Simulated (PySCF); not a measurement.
Spectra and structures to be paired. The calculation used PySCF 2.14.0, density-fitted response routines, TDDFT PBE0/def2-SVPD, vertical, gas phase, core orbitals frozen in the response. Geometries: PBE0-D3(BJ)/def2-SVP; one conformer of each isolated species. Triplets are in the Tamm–Dancoff approximation.

A. `CO[C@H]1C=CCCC1`
B. `C=CC(=O)C(C)(C)C`
C. `C=CC[Si](CC=C)(CC=C)CC=C`
D. `c1cnc(cc1)S[SiH3]`

Lowest singlet levels (six at most, fewer where fewer were computed) with oscillator strengths:

1. 271 nm (f 0.045); 243 nm (f 0.002); 239 nm (f 0.249); 229 nm (f 0.005); 227 nm (f 0.000); 199 nm (f 0.012); T1 3.83 eV
2. 197 nm (f 0.053); 187 nm (f 0.002); 177 nm (f 0.022); 175 nm (f 0.173); 170 nm (f 0.022); 168 nm (f 0.007); T1 4.23 eV
3. 205 nm (f 0.011); 202 nm (f 0.026); 201 nm (f 0.062); 200 nm (f 0.045); 199 nm (f 0.045); 199 nm (f 0.028); T1 4.12 eV
4. 343 nm (f 0.000); 209 nm (f 0.273); 192 nm (f 0.000); 183 nm (f 0.024); 183 nm (f 0.008); 179 nm (f 0.000); T1 3.15 eV

Question: Which spectrum belongs to which structure?

Answer: 1 = D, 2 = A, 3 = C, 4 = B.
- A: S1 at 6.29 eV, HOMO→LUMO (78%), HOMO-1→LUMO (18%); Löwdin shares by element: HOMO carbon 55% or more, oxygen 16% (atoms not listed hold the other 29%); LUMO carbon 67% or more (atoms not listed hold the other 33%); HOMO -6.92 and LUMO 0.32 eV.
- B: S1 at 3.62 eV, HOMO→LUMO (97%); Löwdin shares by element: HOMO oxygen 56%, carbon 32% or more; LUMO carbon 65% or more, oxygen 19% (atoms not listed hold the other 16%); HOMO -7.22 and LUMO -1.69 eV.
- C: S1 at 6.06 eV, HOMO→LUMO (67%), HOMO-1→LUMO (25%); Löwdin shares by element: HOMO carbon 48% or more (atoms not listed hold the other 52%); LUMO carbon 60% or more (atoms not listed hold the other 40%); HOMO -6.83 and LUMO 0.04 eV.
- D: S1 at 4.58 eV, HOMO→LUMO (94%); Löwdin shares by element: HOMO sulfur 46%, carbon 30% or more (atoms not listed hold the other 24%); LUMO carbon 51% or more, nitrogen 21% (atoms not listed hold the other 29%); HOMO -6.73 and LUMO -1.19 eV; point group Cs, 1 of its 6 listed states under f = 0.0005.

Time and hardware: 4 timed runs behind this (TDDFT PBE0/def2-SVPD; inputs of 15 to 33 atoms) took 2.6 to 5 min of wall time each, on one thread of Arm Neoverse V1 (where recorded). Some hosts were shared with other jobs, which can slow a run.
